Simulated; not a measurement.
Species: the polonium ion Po35+. Configuration: [Kr] 4d10 4f3.

All-electron calculation, scalar-relativistic Kohn-Sham, PBEsol, spin-polarised, spherical densities, finite nucleus; open shells are filled with parallel spins first (spin-orbit coupling, left out, can overturn this in heavy ions); Fermi nuclear charge, rms radius 5.5628 fm. Program: a radial shooting solver on a logarithmic mesh with Libxc functionals.

Energy parts (hartree):
part                       energy
total                 -21511.4819
kinetic                24555.6198
electron-nucleus      -51327.1406
Hartree                 5602.2598
exchange-correlation    -342.2210

Orbitals (lengths in bohr, moments of r in powers of bohr):
orbital  occ.  eigenvalue (hartree)       <r^4>
1s up       1             -3473.837   3.139e-07
1s down     1             -3473.838   3.139e-07
2s up       1             -667.7463  0.00004485
2s down     1             -667.7390  0.00004484
2p up       3             -577.1771  0.00003780
2p down     3             -577.1713  0.00003780
3s up       1             -199.4278    0.001570
3s down     1             -199.2650    0.001567
3p up       3             -173.5798    0.001758
3p down     3             -173.4127    0.001753
3d up       5             -148.1231    0.001336
3d down     5             -147.9946    0.001332
4s up       1             -80.16106     0.02740
4s down     1             -79.93530     0.02749
4p up       3             -71.10709     0.03402
4p down     3             -70.89482     0.03415
4d up       5             -61.24234     0.03782
4d down     5             -61.03040     0.03802
4f up       3             -51.16546     0.03255
4f down     0             -50.91805     0.03287

The highest occupied level is 4f up at -1392.3 eV. The density falls to 0.001 e/bohr^3 at r = 1.08 bohr.

Cost: the run behind this took 0.21 s (wall time) on one thread (processor not recorded).
